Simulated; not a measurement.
Total energies of Ti(OiPr)2Cl2 (C6H14Cl2O2Ti) from the program at PBE0-D4/def2-TZVP, gas phase (1 Eh = 27.2114 eV = 2625.5 kJ/mol). The reference geometry is relaxed at PBE-D4/def2-SVP.

```xyz
25

Ti    1.573   -0.303    0.001
O     0.305   -1.517   -0.103
C    -0.762   -2.231    0.510
C    -1.460   -1.336    1.536
C    -0.202   -3.517    1.116
H    -1.480   -2.486   -0.306
H    -0.751   -1.056    2.343
H    -2.321   -1.864    1.992
H    -1.834   -0.406    1.061
H     0.293   -4.132    0.337
H     0.548   -3.273    1.895
H    -1.012   -4.118    1.575
O     0.843    1.293    0.104
C     0.119    2.353   -0.511
C    -0.855    1.782   -1.543
C     1.119    3.342   -1.110
H    -0.457    2.854    0.303
H    -0.296    1.260   -2.348
H    -1.457    2.592   -2.001
H    -1.549    1.056   -1.073
H     1.802    3.728   -0.327
H     1.729    2.838   -1.887
H     0.591    4.201   -1.570
Cl    2.794   -0.345   -1.863
Cl    2.720   -0.714    1.868
```

```
                 state   geometry  energy (Eh)
      charge 0 singlet  reference  -2156.88890
      charge 1 doublet  reference  -2156.52719
     charge -1 doublet  reference  -2156.91974
free Ti atom (triplet)          –   -849.14317
 free O atom (triplet)          –    -75.01860
 free C atom (triplet)          –    -37.80537
 free H atom (doublet)          –     -0.50104
free Cl atom (doublet)          –   -459.99739
```

Single mean-field runs in def2-TZVP are fitted with def2-universal-jkfit.

(1) Work out the vertical ionisation energy to the doublet.

(2) Work out the vertical electron affinity, to the doublet.

(3) Give the fundamental gap IE − EA, the Mulliken electronegativity (IE + EA)/2 and the hardness (IE − EA)/2.

(4) What is the binding energy per atom against free atoms?

(1) E(charge 1 doublet) − E(charge 0 singlet) = -2156.52719 − (-2156.88890) = 0.36171 Eh = 9.84 eV. For comparison, −ε of the highest occupied level is 8.35 eV at this level, 1.49 eV less.

(2) E(charge 0 singlet) − E(charge -1 doublet) = -2156.88890 − (-2156.91974) = 0.03084 Eh = 0.84 eV. The basis lacks diffuse functions, which makes affinities too small.

(3) From the values in Eh: IE − EA = 0.36171 − 0.03084 = 0.33087 Eh = 9.00 eV; (IE + EA)/2 = 5.34 eV; (IE − EA)/2 = 4.50 eV. The HOMO–LUMO gap of the same run is 6.21 eV, 2.79 eV smaller than the fundamental gap.

(4) Atoms: 1 × (-849.14317) + 2 × (-75.01860) + 6 × (-37.80537) + 14 × (-0.50104) + 2 × (-459.99739) = -2153.02193 Eh. Binding: -2153.02193 − (-2156.88890) = 3.86697 Eh = 105.23 eV, or 4.21 eV for each of 25 atoms (no zero-point energy, no counterpoise term).

At PBE0-D4/def2-TZVP the highest occupied level of the charge -1 doublet lies above zero (up to 0.70 eV). By energy differences its removal costs 0.84 eV (vertical, to the charge 0 singlet, at PBE0-D4/def2-TZVP); self-interaction error and the lack of diffuse functions both raise the level.

Time and hardware: 3 timed runs behind this (PBE0-D4/def2-TZVP single point; inputs of 25 atoms) took 4.5 to 14 s of wall time each, on one NVIDIA H100 GPU, with 2 threads of AMD EPYC 7R13. Launch command: `dft run in.yaml --threads 2 --pin off --events-out ev --progress --plain --max-ram 32768MiB --backend cuda --devices 0, --max-vram 18GiB`. The hosts and some GPUs were shared, so the times are rough. The program was a development build.
